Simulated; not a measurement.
Question: These are the eigenvalues of the occupied orbitals of an atom or ion with whole-number occupations (eV). All-electron calculation, non-relativistic Kohn-Sham, PBE, spin-polarised, spherical densities, point nucleus. Program: a radial shooting solver on a logarithmic mesh with Libxc functionals.

orbital  eigenvalue
1s        -168438.8
2s        -30754.72
2p        -29992.22
3s        -8458.422
3p        -8064.775
3d        -7328.495
4s        -2480.771
4p        -2283.702
4d        -1912.532
4f        -1388.092
5s        -658.6370
5p        -569.5851
5d        -406.2616
5f        -192.1658
6s        -132.4387
6p         -99.7783
6d         -45.2480
7s         -14.8640
7p          -7.3141

Which element is it, and in what charge state? The configuration may be excited. Open shells, if any, are filled with parallel spins first.

Answer: Z = 118, oganesson, charge 0: Og in [Rn] 5f14 6d10 7s2 7p6. The list shows which subshells hold electrons but not how many an open one holds; the 1s level, -6190 hartree, gives Z - s = 111.3 by -(Z - s)^2/2, which with screening narrows Z to a few neighbours, and the depths of the outer levels then fix element, charge and occupations together.

Run time: the calculation behind this took 0.33 s of wall time on one thread (processor not recorded).
